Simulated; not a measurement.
Program: an electronic-structure code. Geometries: PBE0-D4/def2-TZVP. ΔE: electronic, gas phase. CCSD(T)/CBS adds triple-zeta CCSD(T) − MP2 to the extrapolated MP2 energy (def2 sets, frozen cores). Functionals use def2-TZVPP. B3LYP here is the variant with VWN-RPA as its local correlation; programs differ in this. Each species was taken in one conformer, which may not be the lowest.

Reaction (formal exchange of groups at a C–Si bond): `O=C[SiH](F)[SiH3]` + `OCF` → `O=CC(O)F` + `F[SiH2][SiH3]`

`O=C[SiH](F)[SiH3]`:

Cartesian coordinates in Å:
```
O 1.513 1.912 -0.305
C 0.356 1.760 -0.613
Si -0.698 0.467 0.339
F -2.176 0.445 -0.294
Si 0.312 -1.641 0.169
H -0.084 2.361 -1.443
H -0.804 0.940 1.744
H 1.655 -1.573 0.799
H -0.520 -2.656 0.868
H 0.446 -2.014 -1.263
```

`OCF`:

Cartesian coordinates in Å:
```
O 0.573 0.715 -0.576
C -0.324 -0.074 0.095
F 0.041 -0.228 1.418
H 1.398 0.233 -0.686
H -0.400 -1.085 -0.323
H -1.288 0.438 0.072
```

`O=CC(O)F`:

Z-matrix (Å, degrees):
```
C
C 1 1.527
F 1 1.392 2 104.0
O 1 1.350 2 111.6 3 -120.9
H 1 1.095 2 112.6 3 114.6
O 2 1.198 1 120.8 3 116.3
H 2 1.105 1 116.5 3 -60.8
H 4 0.970 1 107.5 2 19.4
```

`F[SiH2][SiH3]`:

Cartesian coordinates in Å:
```
F 1.106 1.972 -0.169
Si -0.225 1.127 0.138
Si 0.204 -1.159 -0.135
H -0.645 1.435 1.531
H -1.282 1.593 -0.797
H 0.622 -1.453 -1.531
H -1.049 -1.906 0.163
H 1.269 -1.610 0.800
```

```csv
level,ΔE (kJ/mol),difference from CCSD(T)/CBS
PBE-D4,-8.2,1.6
r2SCAN-D4,-12.6,-2.8
PBE0-D4,-11.2,-1.4
B3LYP-D4,-6.7,3.1
ωB97X-V,-14.3,-4.5
ωB97M-V,-12.8,-3.0
B2PLYP,-10.1,-0.3
PBE,-9.3,0.5
r2SCAN,-13.0,-3.2
PBE0,-12.4,-2.6
B3LYP,-8.5,1.3
HF/def2-TZVPP,-14.1,-4.3
MP2/def2-TZVPP,-12.1,-2.3
SCS-MP2/def2-TZVPP,-11.0,-1.2
CCSD/def2-TZVPP,-12.4,-2.6
CCSD(T)/def2-TZVPP,-12.5,-2.7
HF/def2-QZVPP,-13.7,-3.9
MP2/def2-QZVPP,-10.4,-0.6
SCS-MP2/def2-QZVPP,-9.3,0.5
HF/CBS(def2),-13.6,-3.8
MP2/CBS(def2),-9.4,0.4
CCSD/CBS(def2),-9.7,0.1
CCSD(T)/CBS,-9.8,0
```

Largest T1 diagnostic among the species: 0.015.

From PBE to PBE0 (25 % exact exchange), in def2-TZVPP and without D4, ΔE moves by −3.1 kJ/mol.

CCSD(T)/CBS has its own doubt, a few kJ/mol and more with outer-core shells, so smaller differences from it don't rank the levels.

Wall times of runs on species here (6 to 10 atoms): PBE-D4/def2-TZVPP single point (4 runs), 0.85 to 2.2 s each on 2 to 4 threads; r2SCAN-D4/def2-TZVPP single point (4 runs), 1.6 to 4.5 s each on 2 to 4 threads; B97M-V/def2-TZVPP single point (3 runs), 2.7 to 8.5 s each on 2 threads; wB97M-V/def2-TZVPP single point (4 runs), 3.1 to 9.5 s each on 2 to 4 threads; PBE0-D4/def2-TZVP relaxation (4 runs), 6.5 to 32 s each on 2 to 4 threads; PBE0-D4/def2-TZVP vibrational analysis (3 runs), 24 to 94 s each on 2 threads. They ran on Arm Neoverse V2 or Intel Xeon Platinum 8488C (where recorded). Some hosts were shared with other jobs. The program was a development build.
